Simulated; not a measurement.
Ac4+, configuration [Hg] 6p4.75 5f0.25 (fractional occupations, a model configuration).

Calculated with a radial shooting solver on a logarithmic mesh with Libxc functionals: scalar-relativistic Kohn-Sham, SCAN, spin-polarised, spherical densities, finite nucleus; open shells are filled with parallel spins first (spin-orbit coupling, left out, can overturn this in heavy ions); meta-GGA in the generalised Kohn-Sham scheme; Fermi nuclear charge, rms radius 5.6697 fm.

Energy parts (hartree):
part                       energy
total                 -25692.2437
kinetic                29794.6011
electron-nucleus      -64566.4480
Hartree                 9524.8808
exchange-correlation    -445.2775

Orbitals (lengths in bohr, moments of r in powers of bohr; <r^-3> diverges for s and p1/2):
orbital  occ.  eigenvalue (hartree)  <r^-3>
1s up       1             -3937.479       -
1s down     1             -3937.478       -
2s up       1             -729.2466       -
2s down     1             -729.2455       -
2p up       3             -612.7482   41330
2p down     3             -612.7465   41330
3s up       1             -183.3839       -
3s down     1             -183.3819       -
3p up       3             -150.6058    9904
3p down     3             -150.6036    9904
3d up       5             -120.5609    1130
3d down     5             -120.5586    1130
4s up       1             -46.81971       -
4s down     1             -46.81738       -
4p up       3             -36.05402    2554
4p down     3             -36.05192    2553
4d up       5             -24.65278   264.1
4d down     5             -24.64993   264.1
4f up       7             -12.43345   57.64
4f down     7             -12.42942   57.65
5s up       1             -11.06126       -
5s down     1             -11.05907       -
5p up       3              -7.81938   567.3
5p down     3              -7.81783   566.9
5d up       5              -4.25798   46.65
5d down     5              -4.24819   46.89
5f up    0.25              -1.18359   4.040
6s up       1              -2.77160       -
6s down     1              -2.70748       -
6p up       3              -1.96765   99.92
6p down  1.75              -1.90580   98.75

The highest occupied level is 5f up at -32.207 eV. Spin moment in Bohr magnetons: 1.5. The electron density at the nucleus is 5.308e+06 e/bohr^3 (large components only). The density falls to 0.001 e/bohr^3 at r = 3.52 bohr. Summed over all electrons, <r^2> = 46.37 bohr^2, which gives a Langevin (diamagnetic) susceptibility term of -36.7 x 10^-6 cm^3/mol.

Empty levels of this run are not shown, since the potential may be unsettled where no density lies.

Cost: the run behind this took 0.44 s of wall time on one thread (processor not recorded).
